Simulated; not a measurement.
Species: Pa4+. Configuration: [Hg] 5f1 6p5 6d1 (not the ground configuration). All-electron calculation, scalar-relativistic Kohn-Sham, LDA (Slater exchange, Perdew-Wang correlation), spin-polarised, spherical densities, point nucleus; open shells are filled with parallel spins first (spin-orbit coupling, left out, can overturn this in heavy ions). Program: a radial shooting solver on a logarithmic mesh with Libxc functionals.

Local quantities along the radius. ELF = 1/(1 + alpha^2) is the electron localisation function; alpha = (tau - tau_W)/tau_unif compares the Pauli kinetic energy density with that of the uniform gas (summed over spins); 4 pi r^2 rho is in e/bohr. tau is taken from the large components.

r (bohr),ELF,alpha,4 pi r^2 rho
0.0005527,1.000,0.01709,9.417
0.0007491,1.000,0.01873,14.30
0.001015,1.000,0.02107,21.43
0.001365,0.999,0.02439,31.25
0.00185,0.999,0.02959,44.97
0.002507,0.999,0.03797,62.65
0.003398,0.997,0.05240,83.61
0.004568,0.994,0.07835,104.8
0.006191,0.983,0.1327,122.7
0.008391,0.938,0.2561,130.9
0.01137,0.768,0.5495,126.6
0.01541,0.450,1.106,116.8
0.02072,0.338,1.399,118.6
0.02808,0.529,0.9431,144.1
0.03806,0.732,0.6047,174.5
0.05158,0.662,0.7138,170.1
0.06935,0.379,1.279,143.4
0.09398,0.478,1.045,153.4
0.1274,0.706,0.6448,169.4
0.1726,0.446,1.115,123.2
0.234,0.393,1.242,107.1
0.3145,0.712,0.6366,120.8
0.4263,0.518,0.9645,74.11
0.5777,0.357,1.341,41.15
0.783,0.655,0.7250,32.96
1.053,0.433,1.145,18.08
1.427,0.444,1.119,9.880
1.934,0.631,0.7644,5.340
2.621,0.325,1.441,1.576
3.552,0.039,4.954,0.2204
4.775,0.002,23.67,0.01461
6.471,0.000,254.9,0.0002708

On this mesh the ELF has minima near r = 0.021, 0.081, 0.20, 0.50, 1.2 bohr, which separate the shells, and maxima near 0.044 (0.74), 0.13 (0.71), 0.31 (0.71), 0.78 (0.66), 1.9 (0.63).

Time and hardware: the calculation behind this took 0.46 s of wall time on one thread (processor not recorded).
